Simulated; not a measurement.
A nudged elastic band was laid between two geometries of C2H8AlN (12 atoms, charge 0, multiplicity 1).

Theory: RKS r2SCAN/STO-3G.

* movable images: 7
* climbing image: yes
* spring: 5.0 eV/Å²
* optimiser: quadratic models (default)
* start path: IDPP
* force threshold: 0.03 eV/Å
* iteration limit: 60
* end points: relaxed

Initial state:

```xyz
12
Properties=species:S:1:pos:R:3
C -1.386 1.710 -0.202
Al -0.726 -0.076 -0.040
C 1.171 -0.406 0.109
N 1.687 -1.854 0.231
H -1.975 1.840 -1.118
H -2.057 1.967 0.628
H -0.595 2.468 -0.219
H -1.670 -1.246 -0.025
H 1.707 0.025 -0.757
H 1.588 0.129 0.983
H 1.222 -2.354 -0.588
H 1.110 -2.258 1.032
```

Final state:

```xyz
12
Properties=species:S:1:pos:R:3
C -1.353 1.243 -0.464
Al -0.679 -0.322 0.411
C 1.140 -0.326 0.952
N 0.914 -0.966 -0.474
H -2.011 1.000 -1.308
H -1.945 1.871 0.213
H -0.556 1.883 -0.861
H -1.546 -1.466 0.842
H 1.826 0.526 0.846
H 1.596 -1.082 1.606
H 1.243 -1.962 -0.512
H 1.447 -0.453 -1.218
```

Which bonds break or form, and what moves?

Bonds formed: Al2–N4. The dihedral H10–C3–N4–H11 goes from 177 to 0°.

Give the energies along the band, and the barrier.

The run converged. The highest image is number 2 of 0 to 8, 0.072 eV above the first end and 0.888 eV above the last; the last end lies 0.816 eV below the first. A vibrational analysis at the climbing image gives one clearly imaginary mode, 271i cm⁻¹: a first-order saddle point. Limits of this set-up: minimal basis.

```tsv
image	path coordinate (Å)	energy (eV)	Al2–N4 (Å)	dihedral H10–C3–N4–H11 (°)
0	0.00	0.000	3.01	177
1	0.61	0.027	3.01	153
2	1.22	0.072	2.96	122
3	2.12	-0.038	2.88	77
4	3.01	-0.083	2.83	55
5	3.90	-0.086	2.64	45
6	4.79	-0.395	2.12	31
7	5.69	-0.742	1.95	17
8	6.58	-0.816	1.93	0
```

What is the geometry of the highest image?


```xyz
12
Properties=species:S:1:pos:R:3
C -1.354 1.707 -0.447
Al -0.737 -0.071 -0.128
C 1.123 -0.410 0.230
N 1.589 -1.883 0.188
H -1.712 1.826 -1.478
H -2.202 1.967 0.199
H -0.584 2.470 -0.289
H -1.678 -1.244 -0.163
H 1.745 0.132 -0.510
H 1.421 0.025 1.201
H 0.701 -2.447 0.023
H 1.766 -2.126 1.207
```

What are the harmonic wavenumbers there?

271i, 41, 59, 150, 310, 442, 667, 691, 769, 826, 848, 929, 999, 1191, 1268, 1374, 1482, 1501, 1697, 1734, 1735, 1894, 2496, 3267, 3297, 3370, 3440, 3462, 3481, 3632 cm⁻¹.

The band took 13 iterations and of the order of 5 core-minutes.

Run time: 4.9 min on 1 thread of Intel(R) Xeon(R) Processor @ 2.70GHz, on a shared host, peak memory 0.13 GiB.
